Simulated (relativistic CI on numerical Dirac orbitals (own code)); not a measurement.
**Md82+: computed level list**

These numbers are calculated, not measured: Dirac-Coulomb-Breit CI, orbitals from a KLI potential per configuration, a model potential for QED, unscaled Slater integrals (own radial code, finite nucleus).

Configurations in the expansion (outside the closed core [Ne]): 3s2.3p6.3d, 3s2.3p5.3d2, 3s.3p6.3d2, 3s2.3p6.4s, 3s2.3p6.4p, 3s2.3p6.4d, 3s2.3p5.3d.4s, 3s2.3p6.4f, 3s2.3p5.3d.4p, 3p6.3d3, 3p5.3d4, 3p5.3d3.4s. Double excitations out of closed p, d and f shells are left out; levels of such configurations are missing from the list, as are those of other unlisted configurations, and high levels can miss mixing partners. These lack a partner that the ground configuration has and come out too high: 3s2.3p5.3d.4p.

The lowest level is 3s2.3p6.3d 2D_3/2, with 100 % of that term; Hund's rules for 3s2.3p6.3d give 2D with J = 3/2, in agreement.

```tsv
No.	Configuration	Term	J	E (Ry)	%	Next component (%)	Landé g
1	3s2.3p6.3d	2D	3/2	0.000	100		0.773
2	3s2.3p6.3d	2D	5/2	24.025	100		1.176
3	3s2.3p5.3d2	4D°	3/2	28.220	33	27 4F°	0.915
4	3s2.3p5.3d2	4D°	1/2	28.776	75	23 2P°	0.182
5	3s2.3p5.3d2	4F°	5/2	28.982	31	24 2D°	0.979
6	3s2.3p5.3d2	2G°	7/2	29.065	36	28 2F°	0.999
7	3s2.3p5.3d2	2P°	3/2	31.944	37	18 4P°	1.294
8	3s2.3p5.3d2	4D°	5/2	51.517	48	23 2F°	1.219
9	3s2.3p5.3d2	4G°	9/2	51.845	69	21 2G°	1.147
10	3s2.3p5.3d2	4F°	7/2	52.331	49	24 4D°	1.204
11	3s2.3p5.3d2	4D°	3/2	52.861	49	32 2D°	1.084
12	3s2.3p5.3d2	2H°	11/2	52.970	76	24 4G°	1.108
13	3s2.3p5.3d2	4P°	5/2	52.992	40	29 2F°	1.207
14	3s2.3p5.3d2	2G°	7/2	53.219	42	30 2F°	1.079
15	3s2.3p5.3d2	2S°	1/2	54.082	37	28 4P°	1.598
16	3s2.3p5.3d2	2F°	7/2	54.501	35	35 2G°	1.093
17	3s2.3p5.3d2	4D°	5/2	54.721	50	38 2D°	1.241
18	3s2.3p5.3d2	2G°	9/2	54.970	65	21 2H°	1.074
19	3s2.3p5.3d2	4S°	3/2	55.193	39	29 2D°	1.454
20	3s2.3p5.3d2	2D°	3/2	57.212	48	23 4F°	0.863
21	3s2.3p5.3d2	2F°	5/2	57.764	80	12 2D°	0.876
22	3s2.3p5.3d2	2P°	1/2	58.381	74	21 4D°	0.607
23	3s2.3p5.3d2	4G°	11/2	75.723	76	24 2H°	1.205
24	3s2.3p5.3d2	2D°	5/2	76.750	53	19 2F°	1.190
25	3s2.3p5.3d2	4F°	9/2	76.927	52	41 2G°	1.190
26	3s2.3p5.3d2	2F°	7/2	77.385	51	41 4D°	1.220
27	3s2.3p5.3d2	2P°	1/2	78.247	60	26 2S°	1.076
28	3s2.3p5.3d2	2F°	7/2	79.751	48	32 4D°	1.166
29	3s2.3p5.3d2	2P°	3/2	80.856	51	27 2D°	1.257
30	3s2.3p5.3d2	2D°	5/2	81.968	59	15 2F°	1.152
31	3s2.3p5.3d2	2P°	3/2	82.151	62	13 2D°	1.263
32	3s2.3p5.3d2	4G°	5/2	148.811	49	39 2F°	0.737
33	3s2.3p5.3d2	2P°	1/2	153.760	53	34 4D°	0.626
34	3s2.3p5.3d2	2D°	3/2	154.060	49	28 4F°	0.790
35	3s2.3p5.3d2	4G°	7/2	172.047	50	22 2G°	0.993
36	3s2.3p5.3d2	2D°	5/2	172.318	25	23 4F°	1.039
37	3s2.3p5.3d2	4D°	3/2	173.004	40	26 2D°	1.130
38	3s2.3p5.3d2	4P°	1/2	173.382	49	28 4D°	1.752
39	3s2.3p5.3d2	2H°	9/2	173.529	56	31 2G°	0.988
40	3s.3p6.3d2	4F	3/2	176.007	72	25 2D	0.509
41	3s2.3p5.3d2	2D°	5/2	176.636	33	26 4D°	1.122
42	3s2.3p5.3d2	2F°	7/2	177.075	53	29 2G°	1.081
43	3s.3p6.3d2	4F	5/2	177.109	36	32 2F	1.018
44	3s2.3p5.3d2	2P°	3/2	177.780	39	22 4D°	1.311
45	3s.3p6.3d2	4P	1/2	179.513	47	36 2S	2.047
46	3s2.3p5.3d2	4D°	7/2	196.284	40	28 2F°	1.225
47	3s2.3p5.3d2	2G°	9/2	197.077	41	23 4G°	1.108
48	3s2.3p5.3d2	2P°	3/2	197.550	30	28 2D°	1.295
49	3s2.3p5.3d2	2F°	5/2	198.000	39	31 2D°	1.069
50	3s.3p6.3d2	4F	7/2	199.630	84	11 2F	1.185
51	3s.3p6.3d2	4F	5/2	200.011	56	24 4P	1.151
52	3s2.3p5.3d2	2P°	1/2	200.537	72	20 4D°	0.627
53	3s.3p6.3d2	4P	3/2	200.814	83	9 2D	1.523
54	3s.3p6.3d2	2G	9/2	201.399	75	25 4F	1.140
55	3s.3p6.3d2	2F	5/2	201.820	56	28 4P	1.087
56	3s.3p6.3d2	2G	7/2	202.398	75	25 2F	0.929
57	3s.3p6.3d2	2P	3/2	202.750	53	22 2D	1.091
58	3s.3p6.3d2	2P	1/2	203.396	68	31 4P	1.280
59	3s.3p6.3d2	4F	9/2	223.669	75	25 2G	1.252
60	3s.3p6.3d2	2D	5/2	225.252	50	43 4P	1.324
61	3s.3p6.3d2	2F	7/2	226.021	64	21 2G	1.083
62	3s.3p6.3d2	2D	3/2	226.630	44	44 2P	1.047
63	3s.3p6.3d2	2S	1/2	228.520	63	22 4P	1.915
64	3s2.3p6.4s	2S	1/2	315.290	100		1.982
65	3s2.3p6.4p	2P°	1/2	325.915	100		0.646
66	3s2.3p5.3d.4s	4P°	1/2	342.056	79	20 2P°	2.212
67	3s2.3p5.3d.4s	4P°	3/2	343.361	51	30 4D°	1.415
68	3s2.3p5.3d.4s	2F°	7/2	343.496	52	41 4F°	1.176
69	3s2.3p5.3d.4s	2P°	1/2	343.647	56	36 4D°	0.564
70	3s2.3p5.3d.4s	2F°	5/2	343.693	40	39 4F°	1.005
```

Energies count from the lowest computed level; ° marks odd parity.

The mean weight of the leading LS term, summed over parents, in these 70 levels is 56 %, and that of the leading jj configuration (from the same eigenvectors) 100 %, so jj coupling describes them better and the LS labels are nominal.

At this charge energies of transitions that change n are usually good to better than 1 %, and those within a shell (Δn = 0) to a few per cent.

LS names give the leading component of a level, which can be under half, so a name can repeat, a term be missing and a line seem to break the LS rules.

The calculation behind this needed 0.43 s (wall time) on one thread of Intel Xeon 6975P-C (Granite Rapids). The host was shared with other jobs.
